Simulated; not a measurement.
Candidate structures and what became of them. C2H10Ge2, drawn as [GeH3][CH2][CH2][GeH3]. Multiplicity 1 throughout.

Atoms are numbered as in this geometry, which each start damages in one way:

```xyz
14

Ge     2.2440    -0.2688    -0.5463
C      0.3846     0.3137    -0.5780
C     -0.3846    -0.3137     0.5780
Ge    -2.2440     0.2688     0.5463
H      3.0065     0.3806    -1.7290
H      2.3013    -1.8122    -0.6757
H      2.8952     0.1637     0.7921
H      0.3575     1.4210    -0.4965
H     -0.0671     0.0086    -1.5457
H     -0.3575    -1.4210     0.4965
H      0.0671    -0.0086     1.5456
H     -2.3013     1.8122     0.6757
H     -3.0065    -0.3806     1.7290
H     -2.8952    -0.1637    -0.7921
```
Charge 0, spin multiplicity 1.

A. all coordinates scaled by 1.20
B. all coordinates scaled by 1.40
C. all coordinates scaled by 0.85
D. H8 moved onto C3
E. bond C3-Ge4 stretched by 0.5 A
F. positions of Ge1 and C3 exchanged

**Question.** Pick the start whose final structure lies lowest (PBE0/def2-TZVP, restricted).

**Answer.** F (final structure: C[CH2][GeH2][GeH3]; Cs).

```csv
,first stationary point,final structure,point group,ΔE (kcal/mol)
A,minimum,same bonds,C2h,13.6
B,minimum,same bonds,C2h,13.6
C,minimum,same bonds,C2h,13.6
D,minimum,C[CH]([GeH3])[GeH3],Cs,13.3
E,minimum,same bonds,C2h,13.6
F,minimum,C[CH2][GeH2][GeH3],Cs,0.0
```

ΔE is the electronic energy of the final structure above the lowest one found. Bonds are judged by distance (1.2 times the sum of covalent radii, 1.32 for bridging hydrogen, 1.5 where pieces are held stiffly; atoms across a flat four-ring of two O, N, S or halogen bridges, and doubly bridged s-block atoms, are not joined). A few starts can't show that the lowest structure is among them.
